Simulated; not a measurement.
All-electron atom: Es1.5+ in [Rn] 5f10.5 6d1 (fractional occupations, a model configuration). Method: scalar-relativistic Kohn-Sham, PBE, spin-unpolarised, spherical densities, finite nucleus; Fermi nuclear charge, rms radius 5.85 fm (estimated from 0.836 A^(1/3) + 0.57 fm); computed with a radial shooting solver on a logarithmic mesh with Libxc functionals.

Unscreened Slater integrals over Kohn-Sham orbitals (hartree).

integral,value
"F0(6d,6d)",0.32693
"F2(6d,6d)",0.16842
"F4(6d,6d)",0.10997
"F0(6d,5f)",0.41565
"F2(6d,5f)",0.11968
"F4(6d,5f)",0.060562
"G1(6d,5f)",0.065547
"G3(6d,5f)",0.048151
"G5(6d,5f)",0.035954
"F0(6d,6p)",0.39627
"F2(6d,6p)",0.17396
"G1(6d,6p)",0.18170
"G3(6d,6p)",0.11262
"F0(6d,6s)",0.41212
"G2(6d,6s)",0.079399
"F0(5f,5f)",0.81323
"F2(5f,5f)",0.39890
"F4(5f,5f)",0.25919
"F6(5f,5f)",0.18991
"F0(5f,6p)",0.63457
"F2(5f,6p)",0.27467
"G2(5f,6p)",0.17857
"G4(5f,6p)",0.13122
"F0(5f,6s)",0.74412
"G3(5f,6s)",0.22928
"F0(6p,6p)",0.55868
"F2(6p,6p)",0.30445
"F0(6p,6s)",0.61663
"G1(6p,6s)",0.37425
"F0(6s,6s)",0.70657

Derived for the open shells (J is the average intra-shell exchange parameter used in DFT+U). 5f: F4/F2 = 0.650, F6/F2 = 0.476, J = (286 F2 + 195 F4 + 250 F6)/6435 = 0.03296 hartree. 6d: Racah B = F2/49 - 5 F4/441 = 0.002190 hartree, C = 35 F4/441 = 0.008728 hartree, C/B = 3.98, F4/F2 = 0.653, J = (F2 + F4)/14 = 0.01988 hartree.

Timing: the calculation behind this needed 0.14 s (wall time) on one thread (processor not recorded).
